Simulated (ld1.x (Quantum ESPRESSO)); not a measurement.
Scattering properties, RRKJ potential for Cr (Z = 24)

* Element: Cr (Z = 24)
* Generator: ld1.x (Quantum ESPRESSO) 7.5
* Type: norm-conserving RRKJ (Kleinman–Bylander form)
* Functional: PBE
* Relativity: scalar-relativistic
* Frozen core: [Ne]
* Valence charge: 14
* Reference configuration: 3s2 3p6 3d5 4s1 4p0
* Partial waves: 3p (bound): rc 1.20 bohr; 3d (bound): rc 2.00 bohr; 3s (bound): rc 1.15 bohr
* Local potential: the s channel
* Core correction: a·sin(br)/r model core, default radius (core density twice the valence density)

Occupied shells without a wave of their own: 4s. They enter only through the test configuration that unscreens the potential, and ld1.x also counts them in the model core charge.

The phase is arctan(r·u′/u) with u = r·R(r), unwrapped; energies in Ry, scanned from -7 to 5 Ry. A pole is an energy at which the radial function vanishes at the test radius. The pseudo phase is shifted by a multiple of π to meet the all-electron one at the reference energy, and phase errors are pseudo minus all-electron; the curves can meet again beyond the range given. Levels narrower than the energy grid can be missing from the lists of poles.

For each channel, where are the poles, and over which energies does the pseudopotential scatter like the atom?

```json
{"channel": "s", "radius (bohr)": "2.21", "reference energy (Ry)": "-5.44", "poles, all-electron": "-5.38, 4.09", "poles, pseudo": "-5.38, 3.65", "unbroken range about the reference energy with phases within 0.05 rad": "below -0.4", "phase error 1 Ry above the reference energy (rad)": "-0.000"}
{"channel": "p", "radius (bohr)": "2.21", "reference energy (Ry)": "-3.34", "poles, all-electron": "-3.22", "poles, pseudo": "-3.22", "unbroken range about the reference energy with phases within 0.05 rad": "below 0.9", "phase error 1 Ry above the reference energy (rad)": "-0.000"}
{"channel": "d", "radius (bohr)": "2.21", "reference energy (Ry)": "-0.21", "poles, all-electron": "0.23", "poles, pseudo": "0.24", "unbroken range about the reference energy with phases within 0.05 rad": "below 1.5", "phase error 1 Ry above the reference energy (rad)": "+0.018"}
```

ld1.x takes every shell without a wave as core, so the model core holds the 4s electrons as well and exchange and correlation see them twice. This cancels in the reference configuration, but the file is broken for other ones, and its errors say nothing about a proper core correction.

Phases in the s channel:

| E (Ry) | all-electron | pseudo |
| --- | --- | --- |
| -7.00 | 1.374 | 1.374 |
| -6.48 | 1.357 | 1.357 |
| -5.96 | 1.321 | 1.321 |
| -5.44 | -1.347 | -1.348 |
| -4.92 | -1.751 | -1.751 |
| -4.40 | -1.786 | -1.786 |
| -3.88 | -1.811 | -1.811 |
| -3.36 | -1.837 | -1.838 |
| -2.84 | -1.869 | -1.870 |
| -2.32 | -1.910 | -1.912 |
| -1.80 | -1.968 | -1.972 |
| -1.28 | -2.056 | -2.066 |
| -0.76 | -2.209 | -2.232 |
| -0.24 | -2.517 | -2.581 |
| 0.28 | -3.160 | -3.303 |
| 0.80 | -3.886 | -3.999 |
| 1.32 | -4.264 | -4.330 |
| 1.84 | -4.446 | -4.490 |
| 2.36 | -4.548 | -4.584 |
| 2.88 | -4.615 | -4.646 |
| 3.40 | -4.663 | -4.693 |
| 3.92 | -4.701 | -4.732 |
| 4.44 | -4.733 | -4.767 |
| 4.96 | -4.762 | -4.801 |

Timing: the run behind this took 2 s (wall time) on one thread (processor not recorded).
